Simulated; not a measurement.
Question: Coulomb parameter of the 4d shell of the palladium ion Pd2+ in the model configuration [Kr] 4d7 5p1, as a second difference U = [E(n + 0.5) + E(n - 0.5) - 2 E(n)] / (0.5)^2 with all orbitals relaxed. "Bare": the charge of the atom changes with n. "Screened": the 5p shell takes up the change at fixed total charge, which measures U(4d,4d) + U(5p,5p) - 2 U(4d,5p). Calculated with a radial shooting solver on a logarithmic mesh with Libxc functionals: Dirac Kohn-Sham, LDA (Slater exchange, Perdew-Wang correlation), spin-unpolarised, spherical densities, point nucleus; open shells are shared between the two j in proportion to 2j + 1. Estimate both.

Answer: U(bare) = 13.856 eV, U(screened by 5p) = 3.180 eV.

Run times: 5 timed runs behind this took 0.14 to 0.15 s of wall time each (median 0.14 s), on one thread (processor not recorded).
